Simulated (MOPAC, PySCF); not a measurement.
[Mo(Cl)5(CH3)], neutral singlet in the gas phase. 

Cartesian coordinates (Å):
```xyz
10

Mo     0.0284    -0.2041    -0.0076
Cl     2.1761     0.5807     0.1837
Cl    -0.1918    -0.1410    -2.2905
Cl    -0.4012    -0.6519     2.2013
Cl     0.6259    -2.4277    -0.2331
Cl    -0.3592     2.1580     0.2417
C     -2.1216     0.0253    -0.0810
H     -2.4871     0.5852    -0.9560
H     -2.5712     0.3796     0.8597
H     -2.2813    -1.0764    -0.2131
```
Charge 0, spin multiplicity 1.

All levels are single points at this geometry (PBE-D3(BJ)/def2-SVP); Pople sets use spherical d functions. Orbital energies aren't observables, and empty levels follow the basis.

```json
[
 {"level": "B3LYP-D3(BJ)/def2-TZVP in PySCF", "HOMO (eV)": "-7.91", "LUMO (eV)": "-5.52", "gap (eV)": "2.39", "dipole (D)": "2.06", "vertical IE, Delta-SCF (eV)": "–"},
 {"level": "TPSSh-D3(BJ)/def2-TZVP in PySCF", "HOMO (eV)": "-7.46", "LUMO (eV)": "-5.70", "gap (eV)": "1.76", "dipole (D)": "2.02", "vertical IE, Delta-SCF (eV)": "–"},
 {"level": "B3LYP/6-311+G** (LANL2DZ on Mo) in PySCF", "HOMO (eV)": "-8.09", "LUMO (eV)": "-5.90", "gap (eV)": "2.19", "dipole (D)": "2.20", "vertical IE, Delta-SCF (eV)": "–"},
 {"level": "B3LYP/6-31G* (LANL2DZ on Mo) in PySCF", "HOMO (eV)": "-8.04", "LUMO (eV)": "-5.87", "gap (eV)": "2.17", "dipole (D)": "2.35", "vertical IE, Delta-SCF (eV)": "9.98"},
 {"level": "B3LYP/LANL2DZ in PySCF", "HOMO (eV)": "-8.30", "LUMO (eV)": "-6.17", "gap (eV)": "2.13", "dipole (D)": "2.58", "vertical IE, Delta-SCF (eV)": "–"},
 {"level": "BP86/6-31G* (LANL2DZ on Mo) in PySCF", "HOMO (eV)": "-7.01", "LUMO (eV)": "-6.26", "gap (eV)": "0.75", "dipole (D)": "2.06", "vertical IE, Delta-SCF (eV)": "–"},
 {"level": "M06-2X/6-31G* (LANL2DZ on Mo) in PySCF", "HOMO (eV)": "-9.69", "LUMO (eV)": "-5.13", "gap (eV)": "4.56", "dipole (D)": "2.78", "vertical IE, Delta-SCF (eV)": "–"},
 {"level": "PBE/6-31G* (LANL2DZ on Mo) in PySCF", "HOMO (eV)": "-6.91", "LUMO (eV)": "-6.16", "gap (eV)": "0.75", "dipole (D)": "2.05", "vertical IE, Delta-SCF (eV)": "–"},
 {"level": "SVWN5/6-31G* (LANL2DZ on Mo) in PySCF", "HOMO (eV)": "-7.01", "LUMO (eV)": "-6.27", "gap (eV)": "0.73", "dipole (D)": "2.04", "vertical IE, Delta-SCF (eV)": "–"},
 {"level": "HF/6-31G* (LANL2DZ on Mo) in PySCF", "HOMO (eV)": "-11.57", "LUMO (eV)": "-3.04", "gap (eV)": "8.53", "dipole (D)": "4.28", "vertical IE, Delta-SCF (eV)": "–"},
 {"level": "AM1 in MOPAC", "HOMO (eV)": "-11.80", "LUMO (eV)": "-4.26", "gap (eV)": "7.54", "dipole (D)": "2.88", "vertical IE, Delta-SCF (eV)": "–"},
 {"level": "PM6 in MOPAC", "HOMO (eV)": "-9.89", "LUMO (eV)": "-1.74", "gap (eV)": "8.15", "dipole (D)": "2.28", "vertical IE, Delta-SCF (eV)": "–"},
 {"level": "PM7 in MOPAC", "HOMO (eV)": "-10.81", "LUMO (eV)": "-2.89", "gap (eV)": "7.92", "dipole (D)": "2.77", "vertical IE, Delta-SCF (eV)": "–"}
]
```
